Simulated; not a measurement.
Geometry optimisation, DFT PBEsol, scalar-relativistic, plane waves, PAW.

Input:

```yaml
crystal:
  lattice:
    - [7.67918, 0.0, 0.0]
    - [3.83959, 6.650365, 0.0]
    - [0.0, 0.0, 18.868765]
  atoms:
    - { symbol: H, position: [0.16666666, 0.16666666, 0.05299764] }
    - { symbol: H, position: [0.66666664, 0.16666666, 0.05299764] }
    - { symbol: H, position: [0.16666666, 0.66666663, 0.05299764] }
    - { symbol: H, position: [0.66666664, 0.66666663, 0.05299764] }
    - { symbol: Si, position: [0.16666666, 0.16666666, 0.1324941] }
    - { symbol: Si, position: [0.66666664, 0.16666666, 0.1324941] }
    - { symbol: Si, position: [0.16666666, 0.66666663, 0.1324941] }
    - { symbol: Si, position: [0.66666664, 0.66666663, 0.1324941] }
    - { symbol: Si, position: [-0.16666666, 0.33333332, 0.17403116] }
    - { symbol: Si, position: [0.33333332, 0.33333332, 0.17403116] }
    - { symbol: Si, position: [-0.16666666, 0.83333329, 0.17403116] }
    - { symbol: Si, position: [0.33333332, 0.83333329, 0.17403116] }
    - { symbol: Si, position: [-0.16666666, 0.33333332, 0.29864233] }
    - { symbol: Si, position: [0.33333332, 0.33333332, 0.29864233] }
    - { symbol: Si, position: [-0.16666666, 0.83333329, 0.29864233] }
    - { symbol: Si, position: [0.33333332, 0.83333329, 0.29864233] }
    - { symbol: Si, position: [0.0, 0.0, 0.34017939] }
    - { symbol: Si, position: [0.49999998, 0.0, 0.34017939] }
    - { symbol: Si, position: [0.0, 0.49999997, 0.34017939] }
    - { symbol: Si, position: [0.49999998, 0.49999997, 0.34017939] }
    - { symbol: H, position: [0.0, 0.49999997, 0.41702597] }
    - { symbol: H, position: [0.49999998, 0.49999997, 0.41702597] }
    - { symbol: Si, position: [0.0, 0.83333329, 0.44034493] }
    - { symbol: F, position: [0.0, 1.16666661, 0.4005967] }
    - { symbol: F, position: [-0.08135664, 0.72410056, 0.5015042] }
basis:
  ecutwfc: 420.0
kpoints:
  mp_grid: { grid: [2, 2, 1] }
hamiltonian:
  xc: pbesol
  pseudopotentials: { kind: paw, paw: { folder: soft_1 } }
scf:
  occupations: { method: fermi_dirac, width: 0.05 }
  lower_state_search: "off"
relax:
  f_tol: 0.03
  max_steps: 60
  adjacent_minimum: "off"
  constraints: [{ sites: [0, 1, 2, 3, 4, 5, 6, 7] }]
```

Command:

```bash
$ dft run input.yaml --threads 2 --pin off --max-ram 5120MiB --backend cpu --events-out ev --progress --plain --runs-dir out
```

Question: Where does it end, and by what steps?

Answer: The forces met the threshold. Limits of this set-up: thin slab, slab without dipole correction, no dispersion correction for a molecule that may bind weakly, PAW files made for another functional. After 23 steps the energy has fallen by 3.405 eV; Si23 moved furthest, 2.19 Å. Parted: Si17–Si23 (2.28 → 3.55 Å). Joined: Si18–Si23 (3.88 → 2.36 Å).

```json
{"step": "0", "energy less start (eV)": "0.0000", "largest force component (eV/Å)": "2.248", "accepted": "yes"}
{"step": "1", "energy less start (eV)": "-0.8762", "largest force component (eV/Å)": "2.107", "accepted": "yes"}
{"step": "2", "energy less start (eV)": "-1.4941", "largest force component (eV/Å)": "1.634", "accepted": "yes"}
{"step": "3", "energy less start (eV)": "-1.8672", "largest force component (eV/Å)": "1.277", "accepted": "yes"}
{"step": "4", "energy less start (eV)": "-2.1961", "largest force component (eV/Å)": "1.211", "accepted": "yes"}
{"step": "5", "energy less start (eV)": "-2.4834", "largest force component (eV/Å)": "0.956", "accepted": "yes"}
{"step": "6", "energy less start (eV)": "-2.6831", "largest force component (eV/Å)": "0.682", "accepted": "yes"}
{"step": "7", "energy less start (eV)": "-2.8250", "largest force component (eV/Å)": "0.479", "accepted": "yes"}
{"step": "8", "energy less start (eV)": "-2.9150", "largest force component (eV/Å)": "0.428", "accepted": "yes"}
{"step": "9", "energy less start (eV)": "-2.9885", "largest force component (eV/Å)": "0.352", "accepted": "yes"}
{"step": "10", "energy less start (eV)": "-3.0493", "largest force component (eV/Å)": "0.266", "accepted": "yes"}
{"step": "11", "energy less start (eV)": "-3.1020", "largest force component (eV/Å)": "0.161", "accepted": "yes"}
{"step": "12", "energy less start (eV)": "-3.1458", "largest force component (eV/Å)": "0.289", "accepted": "yes"}
{"step": "13", "energy less start (eV)": "-3.1906", "largest force component (eV/Å)": "0.300", "accepted": "yes"}
{"step": "14", "energy less start (eV)": "-3.2295", "largest force component (eV/Å)": "0.327", "accepted": "yes"}
{"step": "15", "energy less start (eV)": "-3.2735", "largest force component (eV/Å)": "0.336", "accepted": "yes"}
{"step": "16", "energy less start (eV)": "-3.3168", "largest force component (eV/Å)": "0.303", "accepted": "yes"}
{"step": "17", "energy less start (eV)": "-3.3390", "largest force component (eV/Å)": "0.784", "accepted": "yes"}
{"step": "18", "energy less start (eV)": "-3.3848", "largest force component (eV/Å)": "0.292", "accepted": "yes"}
{"step": "19", "energy less start (eV)": "-3.3783", "largest force component (eV/Å)": "0.570", "accepted": "no"}
{"step": "20", "energy less start (eV)": "-3.3998", "largest force component (eV/Å)": "0.262", "accepted": "yes"}
{"step": "21", "energy less start (eV)": "-3.4031", "largest force component (eV/Å)": "0.121", "accepted": "yes"}
{"step": "22", "energy less start (eV)": "-3.4025", "largest force component (eV/Å)": "0.060", "accepted": "no"}
{"step": "23", "energy less start (eV)": "-3.4049", "largest force component (eV/Å)": "0.014", "accepted": "yes"}
```

```xyz
25
Lattice="7.6792 0.0000 0.0000 3.8396 6.6504 0.0000 0.0000 0.0000 18.8688" Properties=species:S:1:pos:R:3
H 1.920 1.108 1.000
H 5.759 1.108 1.000
H 3.840 4.434 1.000
H 7.679 4.434 1.000
Si 1.920 1.108 2.500
Si 5.759 1.108 2.500
Si 3.840 4.434 2.500
Si 7.679 4.434 2.500
Si 0.000 2.218 3.245
Si 3.842 2.218 3.238
Si 1.919 5.546 3.295
Si 5.757 5.537 3.227
Si 0.022 2.240 5.585
Si 3.876 2.215 5.566
Si 1.930 5.565 5.685
Si 5.766 5.516 5.553
Si 0.064 0.025 6.337
Si 3.751 0.040 6.400
Si 1.963 3.304 6.356
Si 5.775 3.318 6.362
H 1.980 3.202 7.857
H 5.741 3.312 7.862
Si 1.057 5.970 8.333
F 4.120 6.746 7.950
F 0.096 4.743 8.819
```

Whether the end is a true minimum wasn't checked by a vibrational analysis.

Time of the run: 2.6 min on 2 threads of Arm Neoverse V1 (shared host), peak memory 1.2 GiB.
